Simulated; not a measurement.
The gradient vanishes at this geometry of CH5NSi (point group Cs).

```xyz
8

Si     0.5716     0.3988     0.0931
N      1.7764    -0.6673     0.2161
C     -1.1664    -0.2216    -0.1675
H      0.6506     1.9007     0.1627
H      2.7292    -0.3257     0.3586
H     -1.4593    -0.8815     0.6616
H     -1.2208    -0.8129    -1.0927
H     -1.8813     0.6094    -0.2321
```
Charge 0, spin multiplicity 1.

Q: Minimum or saddle, according to PBE-D3(BJ)/def2-TZVP, restricted as run?

A: First-order saddle, 116i cm⁻¹. Modes (cm⁻¹): 116i, 260, 412, 627, 649, 684, 750, 773, 856, 1098, 1230, 1398 (the lowest ones). The lowest imaginary mode moves mainly H8, H7, H6. Stepping along it and relaxing lowers the energy by 0.67 kcal/mol: the bonds are kept (that point against this one: another conformation, H–C–Si–N torsions 0/121° against 59/180°), and the point group is then Cs (minimum). The finite-difference Hessian keeps the D3 coordination weights fixed. Another start of this set ends 11.9 kcal/mol lower than the final point (bonds 3 C–H, 1 C–Si, 2 H–N, 1 N–Si; Cs).
